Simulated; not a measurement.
Polarisability of the fluorine ion F+, [He] 2s2 2p4, at imaginary frequency. Calculated with a radial shooting solver on a logarithmic mesh with Libxc functionals: non-relativistic Kohn-Sham, exchange-only LDA, spin-polarised, spherical densities, point nucleus; open shells are filled with parallel spins first. Response by self-consistent Sternheimer equations with the Hartree and adiabatic exchange-only LDA kernel.

w (hartree)  alpha1(iw) (bohr^3)
0.00266                    1.959
0.0143                     1.959
0.0360                     1.957
0.0697                     1.951
0.118                      1.935
0.186                      1.902
0.280                      1.836
0.413                      1.719
0.605                      1.529
0.892                      1.259
1.35                      0.9283
2.12                      0.5843
3.59                      0.2924
6.94                      0.1030
17.5                     0.01984

Static values: alpha1 = 1.959 bohr^3 (0.2903 angstrom^3; uncoupled 2.419). C6 = 3.706, triple-dipole C9 = 5.146 atomic units. One-pole (London) frequency 4 C6 / (3 alpha1^2) = 1.288 hartree, against 0.888 for minus the highest occupied eigenvalue. The dipole shielding factor is 0.889, as the force sum rule N/Z = 0.889 demands.

The calculation behind this took 0.55 s on one thread (processor not recorded).
